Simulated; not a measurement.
B(NHMe2)H3 (C₂H₁₀BN). Charge 0, multiplicity 1. Geometry PBE0-D4/def2-SVP, basis def2-TZVP.

```tsv
atom	x (Å)	y (Å)	z (Å)
B1	1.466	0.143	-0.359
N2	0.022	-0.238	0.296
C3	-0.835	-0.959	-0.652
C4	-0.648	0.938	0.861
H5	0.247	-0.873	1.064
H6	-0.304	-1.852	-1.003
H7	-1.018	-0.307	-1.516
H8	-1.794	-1.242	-0.191
H9	-1.605	0.667	1.335
H10	0.018	1.409	1.593
H11	-0.828	1.655	0.049
H12	1.951	-0.919	-0.735
H13	2.111	0.669	0.541
H14	1.217	0.911	-1.284
```

```tsv
run	HOMO (eV)	LUMO (eV)
A	-10.54	2.56
B	-6.63	0.25
C	-7.87	0.87
D	-7.12	0.51
E	-7.26	0.08
F	-7.49	0.12
```

LC-ωPBE has ω = 0.4 bohr⁻¹. B3LYP takes the VWN-RPA correlation. HSE06 is defined as in plane-wave codes, on full-range PBE exchange.

Task: The runs used B3LYP, HSE06, LC-ωPBE, r2SCAN, r2SCAN0, r2SCANh. Estimate which is which.

Result: A LC-ωPBE (range-separated); B r2SCAN (0 % exact exchange); C r2SCAN0 (25 % exact exchange); D r2SCANh (10 % exact exchange); E HSE06 (range-separated); F B3LYP (20 % exact exchange). Exact exchange lowers occupied and raises empty levels; among semilocal functionals meta-GGAs tend to open the gap a little, and such runs are hard to tell apart. The gap grows from 6.87 eV (r2SCAN) to 13.09 eV (LC-ωPBE).

Time and hardware: 6 timed runs behind this (inputs of 14 atoms) took 1.6 to 3.2 s of wall time each (median 2.3 s), on 4 threads of Arm Neoverse V1. For example: LC-wPBE/def2-TZVP single point, 1.6 s. Launch command: `dft run in.yaml --threads 4 --pin off --events-out ev --progress --plain --max-ram 3916MiB`. The hosts were shared, and the program was a development build.
